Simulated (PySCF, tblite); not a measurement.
Isomers of C4H12O2Si2, one GFN2-xTB conformer each. Single-point energies are computed at PBE0/pcSseg-1 (PySCF, gas phase, no added dispersion term), electronic only.

```csv
SMILES,GFN2-xTB relative energy (kcal/mol)
[SiH3]O[C@H]1COCC[SiH2]1,3.0
C=CC[Si](O)(O)[SiH2]C,6.6
C=CO[Si@](O)([SiH3])CC,0.0
C=C[Si@H](OC)[SiH2]OC,7.7
C=CC[Si](O)(O)C[SiH3],2.4
```

Conformers: `[SiH3:1][O:2][C@H:3]1[CH2:4][O:5][CH2:6][CH2:7][SiH2:8]1` with Si1–O2–C3–C4 143°, O2–C3–C4–O5 179°, C3–C4–O5–C6 -73°, C4–O5–C6–C7 73°, O5–C6–C7–Si8 -56°; `[CH2:1]=[CH:2][CH2:3][Si:4]([OH:5])([OH:6])[SiH2:7][CH3:8]` with C1–C2–C3–Si4 -95°, C2–C3–Si4–O5 55°, C3–Si4–O5–H -37°, C3–Si4–O6–H 170°, C3–Si4–Si7–C8 49°; `[CH2:1]=[CH:2][O:3][Si@:4]([OH:5])([SiH3:6])[CH2:7][CH3:8]` with C1–C2–O3–Si4 -4°, C2–O3–Si4–O5 174°, O3–Si4–O5–H 41°, O3–Si4–C7–C8 -43°; `[CH2:1]=[CH:2][Si@H:3]([O:4][CH3:5])[SiH2:6][O:7][CH3:8]` with C1–C2–Si3–O4 135°, C2–Si3–O4–C5 57°, C2–Si3–Si6–O7 -67°, Si3–Si6–O7–C8 -179°; `[CH2:1]=[CH:2][CH2:3][Si:4]([OH:5])([OH:6])[CH2:7][SiH3:8]` with C1–C2–C3–Si4 102°, C2–C3–Si4–O5 180°, C3–Si4–O5–H -109°, C3–Si4–O6–H -62°, C3–Si4–C7–Si8 -68°.

**Question.** What does PBE0/pcSseg-1 give for the same structures?

**Answer.** 
```tsv
SMILES	PBE0/pcSseg-1 E (Eh)	PBE0/pcSseg-1 (kcal/mol)	GFN2-xTB (kcal/mol)	point group
C=CC[Si](O)(O)C[SiH3]	-888.51317	0.0	2.4	C1
C=CC[Si](O)(O)[SiH2]C	-888.51010	1.9	6.6	C1
C=CO[Si@](O)([SiH3])CC	-888.48200	19.6	0.0	C1
C=C[Si@H](OC)[SiH2]OC	-888.43669	48.0	7.7	C1
[SiH3]O[C@H]1COCC[SiH2]1	-888.42575	54.9	3.0	C1
```

GFN2-xTB puts C=CO[Si@](O)([SiH3])CC lowest instead; measured from each level's own lowest isomer, the values differ by up to 51.9 kcal/mol ([SiH3]O[C@H]1COCC[SiH2]1: 3.0 against 54.9). As drawn, the lowest has an O–H bond and a C=C bond outside aromatic rings, which the highest lacks. Neighbours under 2.5 kcal/mol apart (C=CC[Si](O)(O)C[SiH3] and C=CC[Si](O)(O)[SiH2]C) can change places with a better method, another conformer or zero-point energy.

**Question.** Which frontier levels, dipoles and rotational constants go with these structures?

**Answer.** 
| SMILES | HOMO (eV, PBE0/pcSseg-1) | LUMO (eV) | dipole (D) | A, B, C (MHz) |
| --- | --- | --- | --- | --- |
| C=CC[Si](O)(O)C[SiH3] | -7.03 | 0.17 | 1.95 | 1367, 1180, 774.2 |
| C=CC[Si](O)(O)[SiH2]C | -7.07 | -0.07 | 0.72 | 2350, 765.0, 727.0 |
| C=CO[Si@](O)([SiH3])CC | -6.98 | 0.01 | 1.69 | 1396, 1215, 892.0 |
| C=C[Si@H](OC)[SiH2]OC | -7.61 | -0.39 | 0.45 | 2097, 827.5, 634.4 |
| [SiH3]O[C@H]1COCC[SiH2]1 | -7.14 | 0.17 | 1.20 | 2906, 818.4, 675.8 |

**Question.** What happens when harmonic zero-point energies from GFN2-xTB frequencies are added?

**Answer.** 
| SMILES | ZPE (kcal/mol) | electronic (kcal/mol) | with ZPE (kcal/mol) |
| --- | --- | --- | --- |
| C=CC[Si](O)(O)C[SiH3] | 92.5 | 0.0 | 0.0 |
| C=CC[Si](O)(O)[SiH2]C | 94.0 | 1.9 | 3.4 |
| C=CO[Si@](O)([SiH3])CC | 93.5 | 19.6 | 20.5 |
| C=C[Si@H](OC)[SiH2]OC | 93.3 | 48.0 | 48.7 |
| [SiH3]O[C@H]1COCC[SiH2]1 | 93.3 | 54.9 | 55.7 |

The zero-point energies span 1.5 kcal/mol. The order is unchanged.

**Question.** As an exercise, what shares would exp(−E/RT) give at 1000 K from these electronic energies alone (no entropy, no degeneracies)?

**Answer.** RT = 1.987 kcal/mol: C=CC[Si](O)(O)C[SiH3] 72.4 %, C=CC[Si](O)(O)[SiH2]C 27.6 %, C=CO[Si@](O)([SiH3])CC under 0.1 %, C=C[Si@H](OC)[SiH2]OC under 0.1 %, [SiH3]O[C@H]1COCC[SiH2]1 under 0.1 %.

Wall time of the runs with 20 atoms in the input: PBE0/pcSseg-1 NMR shielding in PySCF (5 runs), 67 s to 2 min each. They ran on one thread of Arm Neoverse N1 or Intel Xeon at 2.5 GHz. The hosts were shared with other jobs, which can slow a run.
